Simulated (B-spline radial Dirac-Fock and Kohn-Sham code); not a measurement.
Method: multi-electron Dirac-Fock with separately optimised hole states, Breit and Lamb-shift corrections added in first order. Computed with a radial finite-basis atomic code. Free atoms and ions in their tabulated ground configurations, energies from the vacuum level.

Problem. Order these levels by binding energy, lowest first.
A. No 5p3/2
B. Ru⁵⁺ 3p1/2
C. Am⁷⁺ 5s
D. Pb⁷⁺ 4d5/2
E. Tb³⁺ 4p1/2
F. Fr⁶⁺ 4d3/2

Solution. A (300.9 eV), E (364.3 eV), C (481.6 eV), D (528.0 eV), B (571.7 eV), F (681.3 eV).
